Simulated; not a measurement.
The numbers below are computed, except where a source is named.
Ionisation of neutral lawrencium, [Rn] 5f14 7s2 7p1, to Lr+, [Rn] 5f14 7s2, under several functionals. Scalar-relativistic Kohn-Sham, spin-unpolarised, spherical densities, point nucleus; a radial shooting solver on a logarithmic mesh with Libxc functionals.

functional                                      E(Lr) (hartree)  Exc (hartree)  IE (eV)  -e(HOMO) (eV)  <r> HOMO (bohr)  IE error (eV)
revPBE                                              -37549.9684      -583.4378    3.820          1.866            5.235         -1.140
PW91                                                -37551.8911      -585.3225    3.892          1.915            5.219         -1.068
LDA (Slater exchange, VWN5 correlation)             -37531.1936      -564.9297    3.980          1.988            5.182         -0.980
LDA (Slater exchange, Perdew-Wang correlation)      -37531.1511      -564.8867    3.981          1.990            5.181         -0.979
exchange-only LDA                                   -37519.9501      -553.5848    3.244          1.321            5.519         -1.716

NIST Atomic Spectra Database: 4.96 eV (measured). Closest: LDA (Slater exchange, Perdew-Wang correlation). The Delta-SCF values span 0.74 eV, the total energies 31.94 hartree. The highest occupied level is 7p. Spin polarisation and multiplet splitting are left out, so open shells lie too high by an amount that depends on their filling. Spin-orbit splitting is averaged out at the scalar-relativistic level.

Beside tabulated values, note that spin-unpolarised runs miss the spin-polarisation part of the exchange energy of open shells, and scalar-relativistic runs lack spin-orbit coupling.

Time and hardware: 10 timed runs behind this took 0.2 to 0.26 s of wall time each (median 0.21 s), on one thread (processor not recorded).
